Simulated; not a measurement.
Stepwise reaction of `[AlH2][SiH2][SiH2]Cl` with hydrogen chloride, as a gas-phase model of exchange steps in deposition or etching. ΔE in kJ/mol.

Calculated with an electronic-structure code (gas phase, PBE0-D4/def2-TZVP geometries, no zero-point term in ΔE). CCSD(T)/CBS is the MP2 limit (def2-TZVPP, def2-QZVPP) plus CCSD(T) − MP2 in def2-TZVPP, frozen cores. This one scheme is used for every species. Functionals use def2-TZVPP. B3LYP here is the variant with VWN-RPA as its local correlation; programs differ in this. One conformer a species, not always the lowest. Close contacts that the SMILES don't draw, and that count in the energies: Cl···Al 2.53 Å in `[AlH2][SiH2][SiH2]Cl`.

```
step                                            reaction  PBE-D4  B3LYP-D4  ωB97M-V  CCSD(T)/CBS
   2  `[AlH2][SiH2]Cl` + HCl → `[AlH2][Cl]` + `[SiH3]Cl`  -151.0    -168.0   -175.5       -170.4
```

Task: Give the row of step 1, `[AlH2][SiH2][SiH2]Cl` + HCl → `[AlH2][SiH2]Cl` + `[SiH3]Cl`. (Estimate.)

Result: Computed: 
| step | reaction | PBE-D4 | B3LYP-D4 | ωB97M-V | CCSD(T)/CBS |
| --- | --- | --- | --- | --- | --- |
| 1 | `[AlH2][SiH2][SiH2]Cl` + HCl → `[AlH2][SiH2]Cl` + `[SiH3]Cl` | -33.1 | -56.9 | -53.9 | -54.2 |

Task: By hand: ΔE of the 2 steps together at CCSD(T)/CBS.

Result: (-54.2) + (-170.4) = -224.6 kJ/mol, or -112.3 kJ/mol a step.

In ΔE each step is lower than the one before. All are downhill at CCSD(T)/CBS. PBE-D4 differs from CCSD(T)/CBS by 19.4 to 21.1 kJ/mol a step. Isolated molecules leave out the surface, adducts and barriers. Largest T1 diagnostic: 0.012.

Wall-clock times of runs on species here (2 to 10 atoms): PBE-D4/def2-TZVPP single point (5 runs), 0.25 to 4.1 s each on 2 to 4 threads; CCSD(T)/def2-TZVPP single point (5 runs), 0.25 s to 6.7 min each on 2 to 4 threads; wB97M-V/def2-TZVPP single point (5 runs), 0.8 to 20 s each on 2 to 4 threads; MP2/def2-QZVPP single point (2 runs), 12 to 30 s each on 2 threads. They ran on Arm Neoverse V1 or Arm Neoverse V2 (where recorded). Some hosts were shared with other jobs. The program was a development build.
